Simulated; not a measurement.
Values are calculated unless marked as measured or tabulated.
Hs2+, 106 electrons, occupied as [Rn] 5f14 6d5 7s1.

Code: a radial shooting solver on a logarithmic mesh with Libxc functionals. Model: Dirac Kohn-Sham, RPBE, spin-unpolarised, spherical densities, finite nucleus; open shells fill j = l - 1/2 first; Fermi nuclear charge, rms radius 5.97 fm (estimated from 0.836 A^(1/3) + 0.57 fm).

Energy parts (Ry):
part                        energy
total                  -85722.9262
kinetic                117696.2310
electron-nucleus      -232939.5190
Hartree                 30827.0750
exchange-correlation    -1306.7132

Orbitals (lengths in bohr, moments of r in powers of bohr; <r^-3> diverges for s and p1/2; r(max) is where P^2 peaks; r(90%) holds 90 % of the orbital's charge):
orbital  occ.  eigenvalue (Ry)    r(max)  <r^-3>  r(90%)
1s1/2       2        -12751.73  0.005810       -  0.0199
2s1/2       2        -2546.119   0.03715       -  0.0695
2p1/2       2        -2476.211   0.02481       -  0.0589
2p3/2       4        -1827.111   0.03611   64350  0.0759
3s1/2       2        -675.5859    0.1064       -   0.169
3p1/2       2        -641.8257   0.09710       -   0.161
3p3/2       4        -486.2209    0.1191   17180   0.193
3d3/2       4        -433.3163   0.09031    3104   0.171
3d5/2       6        -405.5146   0.09580    2133   0.179
4s1/2       2        -189.4133    0.2356       -   0.351
4p1/2       2        -173.1218    0.2300       -   0.349
4p3/2       4        -129.4607    0.2706    4945   0.407
4d3/2       4        -104.0237    0.2566   867.7   0.405
4d5/2       6        -96.70205    0.2673   575.7   0.420
4f5/2       6        -63.24401    0.2199   154.5   0.405
4f7/2       8        -61.12438    0.2244   140.9   0.412
5s1/2       2        -47.89228    0.4722       -   0.688
5p1/2       2        -40.78652    0.4780       -   0.707
5p3/2       4        -28.69981    0.5557    1360   0.826
5d3/2       4        -18.33642    0.5785   211.9   0.899
5d5/2       6        -16.59149    0.6013   137.5   0.938
6s1/2       2         -8.97699    0.9563       -    1.45
6p1/2       2         -6.58891     1.014       -    1.59
5f5/2       6         -4.64736    0.6644   25.04    1.21
6p3/2       4         -4.34709     1.217   233.6    1.95
5f7/2       8         -4.31752    0.6780   22.31    1.25
6d3/2       4         -1.75015     1.517   20.76    2.75
7s1/2       1         -1.71752     2.243       -    3.61
6d5/2       1         -1.58612     1.608   12.60    2.94

The highest occupied level is 6d5/2 at -21.580 eV. For comparison, the ionisation energy in NIST's Atomic Spectra Database is 29.3 eV (semi-empirical). In exact Kohn-Sham theory the highest level is minus the ionisation energy, but local and semilocal functionals leave it too shallow, through self-interaction and a potential that decays too fast; potentials with the right tail come closer. Summed over all electrons, <r^2> = 61.32 bohr^2, which gives a Langevin (diamagnetic) susceptibility term of -48.6 x 10^-6 cm^3/mol.

Beside tabulated values, note that spin-unpolarised runs miss the spin-polarisation part of the exchange energy of open shells.

Run time: the calculation behind this took 0.23 s of wall time on one thread (processor not recorded).
